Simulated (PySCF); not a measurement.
HBe, charge +1, singlet, geometry from GFN2-xTB (such geometries of metal compounds can be far from the true shape) (a state made from the parent by changing its charge). Base run: PBE/cc-pVTZ in PySCF.

Geometry (Å):
```xyz
2

Be     0.0000     0.0000    -0.2795
H      0.0000     0.0000     1.1182
```
Charge +1, spin multiplicity 1.
All else is at PySCF's defaults.

The base run was repeated with changes; each row names its change, and settings that it needs were set with it.

| change | basis functions | E (Eh) | HOMO (eV) | HOMO-LUMO gap (eV) |
|---|---|---|---|---|
| base | 44 | -14.90566 | -15.64 | 4.06 |
| basis = ANO-RCC-VDZP; relativity = spin-free X2C | 19 | -14.90496 | -15.75 | 4.17 |
| basis = cc-pVTZ-DK; relativity = none | 44 | -14.90571 | -15.64 | 4.06 |
| basis = cc-pVDZ-DK; relativity = none | 19 | -14.90087 | -15.65 | 4.08 |
| basis = ANO-RCC-VDZP; relativity = spin-free X2C; nucleus = Gaussian (with nucmod='G') | 19 | -14.90496 | -15.75 | 4.17 |
| basis = cc-pVTZ-DK; relativity = spin-free X2C; nucleus = Gaussian (with nucmod='G') | 44 | -14.90826 | -15.64 | 4.07 |
| basis = ANO-RCC-VDZP; relativity = none | 19 | -14.90235 | -15.74 | 4.16 |
| basis = cc-pVDZ-DK; relativity = spin-free X2C | 19 | -14.90338 | -15.65 | 4.08 |
| basis = cc-pVTZ-DK; relativity = spin-free X2C | 44 | -14.90826 | -15.64 | 4.07 |
| basis = cc-pVDZ-DK; relativity = spin-free X2C; nucleus = Gaussian (with nucmod='G') | 19 | -14.90338 | -15.65 | 4.08 |

Total energies compare only within one method and basis.

Basis sets contracted for a relativistic Hamiltonian are a mismatch without it, so the rows without relativity aren't non-relativistic limits. No row has spin-orbit coupling; sets with core potentials leave out the core electrons.
